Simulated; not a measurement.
Species: the plutonium ion Pu70+. Configuration: [Ar] 3d6. Method: non-relativistic Kohn-Sham, PBE, spin-polarised, spherical densities, point nucleus; open shells are filled with parallel spins first (spin-orbit coupling, left out, can overturn this in heavy ions); relativity is left out, which matters for an element this heavy; computed with a radial shooting solver on a logarithmic mesh with Libxc functionals.

Normalised radial functions P(r) = r R(r), r in bohr:

```
   r/bohr * 3s up, o 3p up (the largest magnitude, 2.88, reaches the edge; | marks zero, & curves that meet)
 0.000534                             o*
0.0007413                             o *
 0.001029                             o  *
 0.001429                             o   *
 0.001967                             o    *
 0.002731                             |o    *
 0.003791                             |o      *
 0.005263                             | o      *
 0.007306                             |  o      *
  0.01014                             |    o   *
  0.01408                             |      *o
  0.01939                             |*          o
  0.02691                      *      |              o
  0.03736               *             |               o
  0.05186             *               |          o
    0.072                        *  o |
  0.09995          o                  |            *
   0.1387  o                          |                         *
   0.1911        o                    |                      *
   0.2652                    o        |         *
   0.3682                           o | *
   0.5111                             &
```

3s up: eigenvalue -9134.0 eV, 2 radial nodes at r = 0.0206, 0.0799 bohr, <r> = 0.160 bohr, 90 % of the charge inside 0.231 bohr. 3p up: eigenvalue -8895.8 eV, 1 radial node at r = 0.0685 bohr, <r> = 0.151 bohr, 90 % of the charge inside 0.223 bohr.

Timing: the run behind this took 0.1 s of wall time on one thread (processor not recorded).
